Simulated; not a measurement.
`C#[C][AlH][CH3]` + `C#CSCN` → `C#[C][Al]([CH3])[C]#C` + `NCS`  (formal exchange of groups at the Al–H bond)

Computed with an electronic-structure code on PBE0-D4/def2-TZVP structures; ΔE is electronic, products minus reactants. CCSD(T)/CBS is the MP2 limit (def2-TZVPP, def2-QZVPP) plus CCSD(T) − MP2 in def2-TZVPP, frozen cores. This one scheme is used for every species. Functionals use def2-TZVPP. B3LYP here is the variant with VWN-RPA as its local correlation; programs differ in this. One conformer a species, not always the lowest.

`C#[C][AlH][CH3]`:

Cartesian coordinates in Å:
```
C 0.594 0.788 -2.565
C 0.199 0.735 -1.421
Al -0.420 0.647 0.386
C -0.088 -0.973 1.408
H 0.940 0.837 -3.573
H -1.183 1.910 0.961
H -0.585 -1.829 0.939
H 0.981 -1.209 1.424
H -0.437 -0.906 2.441
```

`C#CSCN`:

Cartesian coordinates in Å:
```
C 1.275 1.846 0.993
C 0.254 1.204 1.028
S -1.147 0.293 1.088
C -0.994 -0.567 -0.562
N 0.161 -1.358 -0.772
H 2.162 2.432 0.971
H -1.899 -1.176 -0.600
H -1.062 0.215 -1.317
H 1.002 -0.794 -0.745
H 0.249 -2.094 -0.084
```

`C#[C][Al]([CH3])[C]#C`:

```xyz
11

C    -0.814    2.787   -1.026
C    -0.491    1.691   -0.628
Al   -0.014   -0.031    0.036
C    -0.949   -0.804    1.546
C     1.407   -0.940   -0.850
C     2.307   -1.542   -1.393
H    -1.095    3.753   -1.381
H    -0.871   -0.154    2.423
H    -0.563   -1.789    1.817
H    -2.017   -0.904    1.329
H     3.100   -2.067   -1.874
```

`NCS`:

```xyz
8

N     0.267    1.084   -0.224
C    -0.431   -0.089    0.249
S    -0.492   -1.411   -0.986
H     0.218    1.826    0.465
H     1.245    0.881   -0.391
H    -1.476    0.174    0.426
H    -0.044   -0.529    1.177
H     0.714   -1.935   -0.716
```

```tsv
level	ΔE (kJ/mol)	difference from CCSD(T)/CBS
BLYP-D4	-58.4	20.9
PBE0-D4	-61.8	17.5
r2SCAN0-D4	-67.8	11.5
BHLYP-D4	-74.9	4.4
r2SCAN	-63.1	16.2
PBE0	-63.6	15.7
B3LYP	-68.9	10.4
CAM-B3LYP	-72.3	7.0
HF/def2-SVP	-88.3	-9.0
MP2/def2-SVP	-68.2	11.1
CCSD/def2-SVP	-75.1	4.2
CCSD(T)/def2-SVP	-71.0	8.3
HF/def2-TZVPP	-89.9	-10.6
MP2/def2-TZVPP	-73.3	6.0
HF/def2-QZVPP	-90.7	-11.4
HF/CBS(def2)	-90.8	-11.5
CCSD(T)/CBS	-79.3	0
```

Largest T1 diagnostic among the species: 0.013.

From PBE to PBE0 (25 % exact exchange), in def2-TZVPP and without D4, ΔE moves by −8.4 kJ/mol. At CCSD(T), def2-SVP lies +8.3 kJ/mol from the extrapolated value and def2-TZVPP +0.7 kJ/mol. In def2-TZVPP, CCSD(T) changes the Hartree–Fock value by +11.3 kJ/mol (the triples alone add +4.3 kJ/mol) and MP2 changes it by +16.6 kJ/mol.

CCSD(T)/CBS has its own doubt, a few kJ/mol and more with outer-core shells, so smaller differences from it don't rank the levels.

Wall times of runs on species here (8 to 11 atoms): BLYP-D4/def2-TZVPP single point (4 runs), 1.4 to 2.6 s each on 2 to 4 threads; BHLYP-D4/def2-TZVPP single point (4 runs), 1.9 to 3.3 s each on 2 to 4 threads; r2SCAN0-D4/def2-TZVPP single point (4 runs), 3 to 5.5 s each on 2 to 4 threads; CCSD(T)/def2-QZVPP single point, 7.5 s on one NVIDIA H100 GPU, with 2 threads; MP2/def2-QZVPP single point (3 runs), 11 to 23 s each on 2 to 4 threads; PBE0-D4/def2-TZVP vibrational analysis (4 runs), 53 s to 3 min each on 2 to 4 threads. They ran on various AMD EPYC and Arm Neoverse processors (where recorded). Some hosts and some GPUs were shared with other jobs. The program was a development build.
